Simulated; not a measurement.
Harmonic frequencies (cm⁻¹) at PBE0-D4/def2-TZVP from the program: 130, 208, 481, 485, 593, 696, 712, 1070, 1286, 2106, 2238, 3252.

Task: Which molecule is it?
A. `O=C=C[TeH]`
B. `B[SiH](F)I`
C. `BCI`
D. `B1N=C=C[Se]1`

Result: A.

Wall-clock times of runs on species here: PBE0-D4/def2-TZVP vibrational analysis (4 runs), 63 s to 2.8 min each. They ran on 2 threads of Arm Neoverse V1 or Arm Neoverse V2. Shared hosts; development build.
